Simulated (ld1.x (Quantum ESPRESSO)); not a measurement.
## Pseudopotential generation for antimony (Sb): ultrasoft, PBE, scalar-relativistic.

Sb, ultrasoft, made with ld1.x (Quantum ESPRESSO) 7.5 (PBE, scalar-relativistic). Core [Kr], reference 4d10 5s2 5p3. Waves: 5s (bound): rcut 1.30, rcutus 1.75 bohr; 5s channel at 1.6 Ry: rcut 1.30, rcutus 1.75 bohr; 5p (bound): rcut 1.85, rcutus 2.45 bohr; 5p channel at 0.05 Ry: rcut 1.85, rcutus 2.45 bohr; 4d (bound): rcut 1.70, rcutus 1.85 bohr; 4d channel at -1.05 Ry: rcut 1.70, rcutus 1.85 bohr. Local part: all-electron potential smoothed inside 1.70 bohr (lloc = -1). Core correction: Bessel-smoothed model core inside 1.25 bohr. Augmentation charge: built from norm-conserving waves at rcut, not smoothed further.

Question: Does the generator finish with these settings?

Answer: Yes, a potential is produced and its reference levels are reproduced.

Question: What does a ghost test show?

Answer: Ghost state, extra bound levels that the all-electron valence spectrum of the same l lacks: s at -20.9 eV (other channels not judged). A true bound ghost makes a file unfit for plane-wave use.

Question: Is the overlap operator S = 1 + Σ q|β⟩⟨β| positive definite (Bessel basis up to 400 Ry)?

Answer: Yes: its lowest eigenvalue is 0.37 (d channel).

Question: Tests: 4d10 5s2 5p2; 4d10 5s2 5p1; 4d10 5s2 5p0; 4d10 5s2 5p2.5; 4d10 5s1 5p4; 4d9 5s2 5p3; 4d10 5s2 5p3.3. Which has the largest error in its energy relative to the reference configuration, and how large is it?

Answer: 4d9 5s2 5p3, with -670 meV (all-electron minus pseudo) on +40.74 eV.

The run behind this took 4.3 s on one thread (processor not recorded).
